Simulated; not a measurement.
`[CH3][AlH][Se]C` + `C=CC(F)Cl` → `C[Se][AlH][F]` + `C=CC(C)Cl`  (formal exchange of groups at the Al–C bond)

Calculated with an electronic-structure code (gas phase, PBE0-D4/def2-TZVP geometries, no zero-point term in ΔE). CBS: MP2 limit from def2 TZ/QZ plus the TZ coupled-cluster correction, frozen cores. For Se outer-core shells are correlated without core-valence functions, which leaves a few kJ/mol of doubt a bond. Scalar relativity is left out up to krypton. One conformer a species, not always the lowest.

`[CH3][AlH][Se]C`:

Cartesian coordinates in Å:
```
C 0.731 0.708 1.419
Al -1.090 0.817 0.729
Se -1.693 -0.290 -1.208
C 0.027 -1.104 -1.695
H 0.826 -0.143 2.103
H 1.474 0.572 0.629
H 0.994 1.605 1.986
H -2.261 1.619 1.434
H 0.466 -1.616 -0.843
H -0.182 -1.825 -2.483
H 0.708 -0.343 -2.071
```

`C=CC(F)Cl`:

```xyz
9

C     0.125   -0.911   -1.081
C    -0.523   -0.159   -0.207
C     0.149    0.784    0.723
F     1.495    0.783    0.563
Cl   -0.228    0.340    2.417
H     1.205   -0.882   -1.160
H    -0.411   -1.580   -1.743
H    -1.604   -0.185   -0.122
H    -0.207    1.810    0.610
```

`C[Se][AlH][F]`:

Z-matrix (Å, degrees):
```
C
Se 1 1.967
H 1 1.087 2 108.0
H 1 1.089 2 111.1 3 120.3
H 1 1.087 2 108.1 3 -119.3
Al 2 2.290 1 96.1 3 -120.9
F 6 1.647 2 118.5 1 180.0
H 6 1.575 2 121.7 1 -0.0
```

`C=CC(C)Cl`:

Z-matrix (Å, degrees):
```
C
C 1 1.487
Cl 1 1.809 2 108.6
C 1 1.513 2 113.1 3 -121.1
H 1 1.091 2 110.1 3 114.3
C 2 1.324 1 123.7 3 -117.6
H 2 1.087 1 115.7 3 63.5
H 4 1.093 1 109.4 2 -61.8
H 4 1.091 1 110.8 2 178.1
H 4 1.092 1 110.7 2 57.7
H 6 1.083 2 121.5 1 -178.4
H 6 1.085 2 121.4 1 1.7
```

```csv
species,CCSD(T)/CBS(def2) energy (Eh)
`[CH3][AlH][Se]C`,-2723.08099
`C=CC(F)Cl`,-676.10309
`C[Se][AlH][F]`,-2783.08628
`C=CC(C)Cl`,-616.18658
```

**Question.** Work out ΔE.

**Answer.** ΔE = (-2783.08628) + (-616.18658) − (-2723.08099) − (-676.10309) = -0.08878 Eh = -55.7 kcal/mol.

Largest T1 diagnostic among the species: 0.011.

Leaving LDA and LC-ωPBE aside and taking each functional with its dispersion term where it has one, the values, not all of them listed here, spread over 4.4 kcal/mol, from PBE-QIDH to PBE-D4. From r2SCAN to r2SCAN0 (25 % exact exchange), in def2-TZVPP and without D4, ΔE moves by −1.0 kcal/mol.

Wall-clock times of runs on species here (8 to 12 atoms): PBE-D4/def2-TZVPP single point (4 runs), 1.6 to 3.7 s each; LC-wPBE/def2-TZVPP single point (2 runs), 2.7 to 3.1 s each; PBE0-D4/def2-TZVPP single point (4 runs), 2 to 4.7 s each; PBE0-D4/def2-TZVP relaxation (4 runs), 15 s to 1.9 min each; CCSD(T)/def2-TZVPP single point (4 runs), 56 s to 3.1 min each; PBE0-D4/def2-TZVP vibrational analysis (4 runs), 75 s to 2.9 min each. They ran on 2 to 4 threads of AMD EPYC 7B13 or Arm Neoverse V1 (where recorded). Some hosts were shared, and the program was a development build.
